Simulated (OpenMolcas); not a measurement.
# Cr4+ in a ligand field

Cr4+ with 6 ligands (hydrogen cyanide (N-bound), oxide on the axis) in tetragonal octahedral coordination (D4h) at 1.93 Å. Ligand basis ANO-RCC-VDZP.
```
Cr    0.0000    0.0000    0.0000
N     1.9300    0.0000    0.0000
C     3.0800    0.0000    0.0000
H     4.1500    0.0000    0.0000
N     0.0000    1.9300    0.0000
C     0.0000    3.0800    0.0000
H     0.0000    4.1500    0.0000
N    -1.9300    0.0000    0.0000
C    -3.0800    0.0000    0.0000
H    -4.1500    0.0000    0.0000
N     0.0000   -1.9300    0.0000
C     0.0000   -3.0800    0.0000
H     0.0000   -4.1500    0.0000
O     0.0000    0.0000    1.9300
O     0.0000    0.0000   -1.9300
```

| Property | Result |
| --- | --- |
| Program | OpenMolcas 26.06 |
| Method | SS-CASPT2, IPEA 0.25 Eh, imaginary shift 0.1 Eh (closed shells correlated: 3s 3p and the ligand valence shells) |
| Basis | ANO-RCC-VTZP [6s5p3d2f1g] |
| Scalar Hamiltonian | DKH2, point nucleus |
| Active space | 2 electrons in 5 orbitals (3d) |
| State averaging | 2S+1 = 3 even, 10 roots; 2S+1 = 1 even, 15 roots |
| Spin-orbit coupling | RASSI with atomic mean-field integrals over the reference wave functions |

The lowest spin-free states (labels of D4, the rotations of D4h), above the lowest:

| State | Degeneracy | E (cm-1) |
| --- | --- | --- |
| 1A1 | 1 | 0 |
| 3E | 2 | 14050 |
| 1E | 2 | 19180 |
| 3A2 | 1 | 21370 |
| 1A2 | 1 | 24250 |
| 3A2 | 1 | 33650 |
| 3B2 | 1 | 35200 |
| 3E | 2 | 40090 |
| 1B2 | 1 | 40290 |
| 1B2 | 1 | 42400 |
| 1A1 | 1 | 43050 |
| 1B1 | 1 | 45590 |
| 1E | 2 | 46620 |
| 1A1 | 1 | 52450 |
| 3B1 | 1 | 60920 |
| 1B1 | 1 | 67550 |
| 3E | 2 | 68300 |
| 1E | 2 | 71150 |
| 1A1 | 1 | 101460 |

The lowest levels with spin-orbit coupling:

```
E (cm-1)  Degeneracy  Label  2S+1               g
       0           1     A1     1                
   13860           1     B1     3                
   13860           1     B2     3                
   14050           2      E     3  0.00 0.00 2.65
   14240           1     A1     3                
   14240           1     A2     3                
   19180           2      E     1  0.00 0.00 1.23
   21380           2      E     3  0.00 0.00 4.00
   21380           1     A1     3                
   24260           1     A2     1                
   33650           1     A1     3                
   33660           2      E     3  0.00 0.00 4.00
   35210           1     B1     3                
   35210           2      E     3  0.00 0.00 3.93
   39980           1     B2     3                
   40020           1     B1     3                
   40100           2      E     3  0.00 0.00 1.29
   40180           1     A1     3                
   40180           1     A2     3                
   40320           1     B2     1
```

Powder χT (cm3 K/mol): 0 at 2 K, 0 at 10 K, 0.00346 at 50 K, 0.00693 at 100 K, 0.0139 at 200 K, 0.0208 at 300 K. The effective moment at 300 K is 2.828 √(χT) = 0.41 μB.

The lowest level has 2S+1 = 1, for which the spin-only value is χT = S(S+1) / 2 = 0.000 cm3 K/mol (g = 2). The computed 0.021 at 300 K differs by +0.021, through orbital momentum, spin-orbit coupling and any other state in reach.

Over all roots computed the reference weight is 0.50 to 0.52; a low but even weight reflects the number of correlated electrons. The least metal-like active orbital is 74 % on the metal (Löwdin) and no ligand orbital is active, so the numbers are rough. Ligand-to-metal charge-transfer states are missing. With no ligand orbital active B as a rule stays too high, so bands that hang on it stand too high and its fall with covalency is understated. With one d shell and no ligand orbital active, 10Dq can be off by a tenth or more. No π* orbital is active, which lowers the field, and the bond length is a model value, so 10Dq can be off either way by tens of per cent, and charge-transfer states below the high d-d states are missing. No measured value stands beside these numbers; the geometry was imposed, not optimised, and the real ion may take another.

With an even number of electrons the g values are those of a degenerate or nearly degenerate non-Kramers pair.

Run time: the OpenMolcas run behind this (15 atoms in its input) needed 4.9 min on one thread of Arm Neoverse V2. The command was `OMP_NUM_THREADS=1 MOLCAS_MEM=2457 MOLCAS_PROJECT=a pymolcas a.inp > a.log`. The host was shared with other jobs, which can slow a run.
